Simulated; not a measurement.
Program: an electronic-structure code.

Input:

```yaml
crystal:
  periodic: [false, false, false]
  atoms:
    - { symbol: Si, position_ang: [-0.020164, -0.104269, 0.015558] }
    - { symbol: O, position_ang: [0.127232, -0.144052, 1.717222] }
    - { symbol: C, position_ang: [-1.168358, -0.230087, 2.360862] }
    - { symbol: H, position_ang: [-1.826576, -1.005582, 1.917983] }
    - { symbol: H, position_ang: [-1.004494, -0.487744, 3.423322] }
    - { symbol: H, position_ang: [-1.726888, 0.730523, 2.33979] }
    - { symbol: H, position_ang: [1.359173, -0.090881, -0.425954] }
    - { symbol: "N", position_ang: [-0.820989, 1.284022, -0.69331] }
    - { symbol: H, position_ang: [-1.792572, 1.409679, -0.336271] }
    - { symbol: H, position_ang: [-0.331614, 2.178915, -0.477705] }
    - { symbol: "N", position_ang: [-1.025292, -1.465828, -0.467173] }
    - { symbol: H, position_ang: [-0.501324, -2.367568, -0.455703] }
    - { symbol: H, position_ang: [-1.348735, -1.351127, -1.452122] }
basis:
  gaussian: { orbitals: STO-3G }
hamiltonian:
  xc: pbe0
  dispersion: d4
md:
  timestep: 0.5
  n_steps: 25
  ensemble: nvt
  temperature: 500.0
  initial_velocities: maxwell_boltzmann
  seed: 982060
  friction: 0.01
```

Run as:

```bash
$ dft run input.yaml --threads 1 --pin off --max-ram 2048MiB --backend cpu --events-out ev --progress --plain --runs-dir out
```

Problem. What happens when this is run?

Solution. The program refused the input.

```
Error: YAML parse error: error: line 25 column 13: unknown variant `nvt`, expected one of nve, nve_milne, nvt_langevin, nvt_nose_hoover, npt_langevin
  --> <input>:25:13
   |
23 |   timestep: 0.5
24 |   n_steps: 25
25 |   ensemble: nvt
   |             ^ unknown variant `nvt`, expected one of nve, nve_milne, nvt_langevin, nvt_nose_hoover, npt_langevin
26 |   temperature: 500.0
27 |   initial_velocities: maxwell_boltzmann
```

The PBE0-D4/STO-3G dynamics run behind this (13 atoms in its input) lasted 0.02 s of wall time on one thread of Arm Neoverse V2. The host was shared, so the time is rough. The program was a development build.
